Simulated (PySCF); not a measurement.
PySCF input (TPSSh/def2-TZVPD):

```python
from pyscf import gto, scf, dft

mol = gto.M(
    atom='''
    O    -1.43584932    0.23764025    0.24271083
    Si   -0.01479057   -0.17249850   -0.24749786
    O     1.46173281    0.06423212    0.19041042
    ''',
    basis='def2-tzvpd',
    charge=-1,
    spin=1,
    verbose=4,
)

mf = dft.UKS(mol, xc='tpssh').density_fit(auxbasis='def2-universal-jkfit')
mf.grids.level = 3
mf.conv_tol = 1e-9
mf.max_cycle = 100
mf.max_memory = 1500
mf.kernel()
if not mf.converged:
    mf = mf.newton()
    mf.kernel(mf.make_rdm1())
for _ in range(2):
    mo, _, stable, _ = mf.stability(return_status=True)
    if stable:
        break
    mf.kernel(mf.make_rdm1(mo, mf.mo_occ))
mf.analyze()
```

End of the output:

```
Extra cycle  E= -440.111671355665  delta_E= 3.23e-11  |g|= 1.03e-05  |ddm|= 1.09e-05
converged SCF energy = -440.111671355665  <S^2> = 0.75524526  2S+1 = 2.0052384
uhf_internal: lowest eigs of H = [0.18822779 0.20496994 0.22728814]
<class 'pyscf.df.df_jk.DFUKS'> wavefunction is stable in the internal stability analysis
**** SCF Summaries ****
Total Energy =                        -440.111671355664839
Nuclear Repulsion Energy =              87.738520507178265
One-electron Energy =                 -790.994932641847527
Two-electron Energy =                  263.144740779004451
Two-electron Coulomb Energy =          301.490850316586318
DFT Exchange-Correlation Energy =      -38.346109537581853
HOMO-LUMO gap [eV] =                     2.128918386884605
**** MO energy ****
                             alpha | beta                alpha | beta
MO #1   energy= -65.780401612717   | -65.7787272102836  occ= 1 | 1
MO #2   energy= -18.8149365191903  | -18.8101092439448  occ= 1 | 1
MO #3   energy= -18.8149332536867  | -18.8101054655864  occ= 1 | 1
MO #4   energy= -5.00936421990987  | -5.0070304447692   occ= 1 | 1
MO #5   energy= -3.35998967226227  | -3.3580178500439   occ= 1 | 1
MO #6   energy= -3.35770326393417  | -3.35325917215673  occ= 1 | 1
MO #7   energy= -3.35216314481413  | -3.35082181889111  occ= 1 | 1
MO #8   energy= -0.705135694509391 | -0.692867678997739 occ= 1 | 1
MO #9   energy= -0.682394554685105 | -0.669987874307344 occ= 1 | 1
MO #10  energy= -0.210786992588382 | -0.188389818780998 occ= 1 | 1
MO #11  energy= -0.135751605956444 | -0.115556493162334 occ= 1 | 1
MO #12  energy= -0.116769172564662 | -0.108300888611921 occ= 1 | 1
MO #13  energy= -0.113544038467496 | -0.101937839673591 occ= 1 | 1
MO #14  energy= -0.0703466408046527 | -0.0694124704752429 occ= 1 | 1
MO #15  energy= -0.066417954928456 | -0.0594853421732203 occ= 1 | 1
MO #16  energy= -0.0040627843830876 | 0.0741735239519556 occ= 1 | 0
MO #17  energy= 0.152386247268124  | 0.168099247107833  occ= 0 | 0
MO #18  energy= 0.154306541262874  | 0.176296469800061  occ= 0 | 0
MO #19  energy= 0.181827342797597  | 0.185657387556672  occ= 0 | 0
MO #20  energy= 0.187090302937387  | 0.197030375652848  occ= 0 | 0
MO #21  energy= 0.219023320404216  | 0.228338554464837  occ= 0 | 0
MO #22  energy= 0.222703424786292  | 0.23364745106169   occ= 0 | 0
MO #23  energy= 0.236305150021396  | 0.244724672379168  occ= 0 | 0
MO #24  energy= 0.240494764598806  | 0.246408614861013  occ= 0 | 0
MO #25  energy= 0.245340260448224  | 0.247790181948147  occ= 0 | 0
MO #26  energy= 0.261486836932608  | 0.268535126708283  occ= 0 | 0
MO #27  energy= 0.278006675739244  | 0.286696636098855  occ= 0 | 0
MO #28  energy= 0.296338281981432  | 0.303636532855692  occ= 0 | 0
MO #29  energy= 0.334231101391071  | 0.339080575575717  occ= 0 | 0
MO #30  energy= 0.343609767527795  | 0.352418769109845  occ= 0 | 0
MO #31  energy= 0.36571297658834   | 0.3717624689653    occ= 0 | 0
MO #32  energy= 0.397954521097355  | 0.403901511191082  occ= 0 | 0
MO #33  energy= 0.432202279555355  | 0.442973353386402  occ= 0 | 0
MO #34  energy= 0.45110003078337   | 0.465639771532108  occ= 0 | 0
MO #35  energy= 0.473508804428562  | 0.49317663812393   occ= 0 | 0
MO #36  energy= 0.500215837347604  | 0.515379532017105  occ= 0 | 0
MO #37  energy= 0.50962369324861   | 0.521378342746474  occ= 0 | 0
MO #38  energy= 0.524346795968568  | 0.534961789150594  occ= 0 | 0
MO #39  energy= 0.552407748071656  | 0.558348707670912  occ= 0 | 0
MO #40  energy= 0.608267005799069  | 0.613388056922452  occ= 0 | 0
MO #41  energy= 0.63533335441957   | 0.637343492204363  occ= 0 | 0
MO #42  energy= 0.645556900184716  | 0.653084010497079  occ= 0 | 0
MO #43  energy= 0.652433720510788  | 0.65705717693477   occ= 0 | 0
MO #44  energy= 0.65353172692526   | 0.665260979308503  occ= 0 | 0
MO #45  energy= 0.683592300105062  | 0.687086561149253  occ= 0 | 0
MO #46  energy= 0.684080244147887  | 0.687316547006219  occ= 0 | 0
MO #47  energy= 0.685904509777297  | 0.69038821742429   occ= 0 | 0
MO #48  energy= 0.696891525870746  | 0.701461120160671  occ= 0 | 0
MO #49  energy= 0.765791656120044  | 0.772806045817298  occ= 0 | 0
MO #50  energy= 0.827559908689697  | 0.839170257755435  occ= 0 | 0
MO #51  energy= 0.859770457736496  | 0.87462976794713   occ= 0 | 0
MO #52  energy= 0.919778749823367  | 0.924380184363387  occ= 0 | 0
MO #53  energy= 0.961158273481817  | 0.964985792656692  occ= 0 | 0
MO #54  energy= 0.961456416192837  | 0.970177775171409  occ= 0 | 0
MO #55  energy= 0.994578046232255  | 0.999920480502432  occ= 0 | 0
MO #56  energy= 1.01305712423953   | 1.02028736591512   occ= 0 | 0
MO #57  energy= 1.03857890878248   | 1.04615101334472   occ= 0 | 0
MO #58  energy= 1.08490516026113   | 1.09047572453619   occ= 0 | 0
MO #59  energy= 1.08800101268925   | 1.0943591239564    occ= 0 | 0
MO #60  energy= 1.18730854238365   | 1.19077818612839   occ= 0 | 0
MO #61  energy= 1.23010608810812   | 1.24431773683392   occ= 0 | 0
MO #62  energy= 1.23212162493207   | 1.24514675796878   occ= 0 | 0
MO #63  energy= 1.26530484910876   | 1.27140025551851   occ= 0 | 0
MO #64  energy= 1.29601211617572   | 1.32583519665394   occ= 0 | 0
MO #65  energy= 1.30278666534407   | 1.32935823034649   occ= 0 | 0
MO #66  energy= 1.34988058778527   | 1.35619582744905   occ= 0 | 0
MO #67  energy= 1.39956134188811   | 1.40935783259997   occ= 0 | 0
MO #68  energy= 1.41614880101419   | 1.43074730685649   occ= 0 | 0
MO #69  energy= 1.46688118784598   | 1.47497931067778   occ= 0 | 0
MO #70  energy= 1.5038577328808    | 1.51179544728466   occ= 0 | 0
MO #71  energy= 1.66384614211854   | 1.67091668065998   occ= 0 | 0
MO #72  energy= 1.69691172403192   | 1.70650661455169   occ= 0 | 0
MO #73  energy= 1.70047532282788   | 1.71609656083483   occ= 0 | 0
MO #74  energy= 1.79569706594316   | 1.80380995536456   occ= 0 | 0
MO #75  energy= 1.97730495808755   | 1.9791723041476    occ= 0 | 0
MO #76  energy= 2.0044092689439    | 2.01263821307255   occ= 0 | 0
MO #77  energy= 2.00622550812273   | 2.01297892206608   occ= 0 | 0
MO #78  energy= 2.08065557306492   | 2.08342634945371   occ= 0 | 0
MO #79  energy= 2.18722633589024   | 2.19530808661216   occ= 0 | 0
MO #80  energy= 2.23801545107943   | 2.25003814912502   occ= 0 | 0
MO #81  energy= 2.30528541194245   | 2.30932082472088   occ= 0 | 0
MO #82  energy= 2.36878729825872   | 2.37780398792543   occ= 0 | 0
MO #83  energy= 2.49434709506829   | 2.50196503749692   occ= 0 | 0
MO #84  energy= 2.51649787748509   | 2.52695098173969   occ= 0 | 0
MO #85  energy= 2.54017599744536   | 2.55272393820004   occ= 0 | 0
MO #86  energy= 3.02362971071979   | 3.02790106567843   occ= 0 | 0
MO #87  energy= 3.04402021500036   | 3.04869999058738   occ= 0 | 0
MO #88  energy= 3.09983615880049   | 3.10964899027717   occ= 0 | 0
MO #89  energy= 3.25723786084141   | 3.26373340471887   occ= 0 | 0
MO #90  energy= 3.26482330707048   | 3.27335470873909   occ= 0 | 0
MO #91  energy= 3.31517674528805   | 3.32494056905268   occ= 0 | 0
MO #92  energy= 3.84572913506229   | 3.85723095438601   occ= 0 | 0
MO #93  energy= 3.97967285008382   | 3.99196893227226   occ= 0 | 0
MO #94  energy= 5.41028381462381   | 5.41574460633793   occ= 0 | 0
MO #95  energy= 5.41058327342957   | 5.41608199516481   occ= 0 | 0
MO #96  energy= 5.41424874774237   | 5.42210964605068   occ= 0 | 0
MO #97  energy= 5.41994328672528   | 5.42708746006042   occ= 0 | 0
MO #98  energy= 5.46188252488414   | 5.46722232399137   occ= 0 | 0
MO #99  energy= 5.46242648492275   | 5.47197290667551   occ= 0 | 0
MO #100 energy= 5.48010366790089   | 5.48599871344782   occ= 0 | 0
MO #101 energy= 5.5168942929977    | 5.52606439735239   occ= 0 | 0
MO #102 energy= 5.52504008433501   | 5.53632325836257   occ= 0 | 0
MO #103 energy= 5.5796497043048    | 5.59037049910258   occ= 0 | 0
MO #104 energy= 5.59106597786406   | 5.59851358848228   occ= 0 | 0
[...]
```
